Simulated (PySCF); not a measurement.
A survey of ¹⁵N NMR shifts

All values are calculated (PySCF): GFN2-xTB structure, PBE0/pcSseg-1 with gauge-including orbitals. Isolated molecule, a single conformation, one averaged value for each set of equivalent atoms, non-relativistic.

Shieldings were converted by a linear fit to measured shifts: ¹⁵N: δ = -148.07 − 0.921σ (rms 6.3 ppm, 71 shifts vs CH3NO2, solution or neat liquid). Occasional misses reach two or three times the rms, and more in compound classes unlike the fitted ones.

Problem. Give the ¹⁵N shifts of `C=Cc1cnn([SiH](C)C)c1`, `CCc1cnnnc1C1CC1`, `CC[C@H](C)n1nccc1C#N`, `CC/C(=N\[SiH2]N)C(F)(F)F`, `[SiH3]N([SiH3])c1cccs1`.

Solution. 
```tsv
compound	environment	δ (ppm)
[CH2:1]=[CH:2][c:3]1[cH:4][n:5][n:6]([SiH:7]([CH3:8])[CH3:9])[cH:10]1	N5: pyridine-type nitrogen of an azole	-73.4
[CH2:1]=[CH:2][c:3]1[cH:4][n:5][n:6]([SiH:7]([CH3:8])[CH3:9])[cH:10]1	N6: pyrrole-type ring nitrogen	-172.5
[CH3:1][CH2:2][c:3]1[cH:4][n:5][n:6][n:7][c:8]1[CH:9]1[CH2:10][CH2:11]1	N6: pyridine-type ring nitrogen	86.4
[CH3:1][CH2:2][c:3]1[cH:4][n:5][n:6][n:7][c:8]1[CH:9]1[CH2:10][CH2:11]1	N5: pyridine-type ring nitrogen	-2.9
[CH3:1][CH2:2][c:3]1[cH:4][n:5][n:6][n:7][c:8]1[CH:9]1[CH2:10][CH2:11]1	N7: pyridine-type ring nitrogen	-8.2
[CH3:1][CH2:2][C@H:3]([CH3:4])[n:5]1[n:6][cH:7][cH:8][c:9]1[C:10]#[N:11]	N6: pyridine-type nitrogen of an azole	-69.2
[CH3:1][CH2:2][C@H:3]([CH3:4])[n:5]1[n:6][cH:7][cH:8][c:9]1[C:10]#[N:11]	N11: nitrile nitrogen	-86.1
[CH3:1][CH2:2][C@H:3]([CH3:4])[n:5]1[n:6][cH:7][cH:8][c:9]1[C:10]#[N:11]	N5: pyrrole-type ring nitrogen	-157.4
[CH3:1][CH2:2]/[C:3](=[N:4]\[SiH2:5][NH2:6])[C:7]([F:8])([F:9])[F:10]	N4: imine nitrogen	-46.4
[CH3:1][CH2:2]/[C:3](=[N:4]\[SiH2:5][NH2:6])[C:7]([F:8])([F:9])[F:10]	N6: nitrogen bonded to Si, 2 H	-385.1
[SiH3]N([SiH3])c1cccs1	aniline-type nitrogen	-345.5
```

Time and hardware: 5 timed runs behind this (PBE0/pcSseg-1 NMR shielding; inputs of 17 to 22 atoms) took 30 s to 1.9 min of wall time each (median 82 s), on one thread of various Arm Neoverse and Intel Xeon processors (where recorded). Some hosts were shared with other jobs, which can slow a run.
